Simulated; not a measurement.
Results of a calculation; reference values are marked as such.
These are the eigenvalues of the occupied orbitals of an atom or ion with whole-number occupations (hartree). Level of theory: Dirac Kohn-Sham, LB94 model potential, spin-unpolarised, spherical densities, finite nucleus; Fermi nuclear charge, rms radius of each element as measured or else 0.836 A^(1/3) + 0.57 fm (a radial shooting solver on a logarithmic mesh with Libxc functionals).

1s1/2: -5499.639
2s1/2: -1168.558
2p1/2: -1137.281
2p3/2: -909.1834
3s1/2: -394.1498
3p1/2: -379.6637
3p3/2: -324.5876
3d3/2: -302.1110
3d5/2: -291.5179
4s1/2: -182.6339
4p1/2: -176.0649
4p3/2: -157.8655
4d3/2: -147.8402
4d5/2: -144.3050

Which element is it, and in what charge state? The configuration may be excited. Open shells, if any, fill j = l - 1/2 first.

Answer. Z = 101, mendelevium, charge +60: Md60+ in [Kr] 4d5. The list shows which subshells hold electrons but not how many an open one holds; the 1s level, -5499.6 hartree, gives Z - s = 104.9 by -(Z - s)^2/2, which with screening and relativity narrows Z to a few neighbours, and the depths of the outer levels then fix element, charge and occupations together.

Run time: the run behind this took 0.1 s of wall time on one thread (processor not recorded).
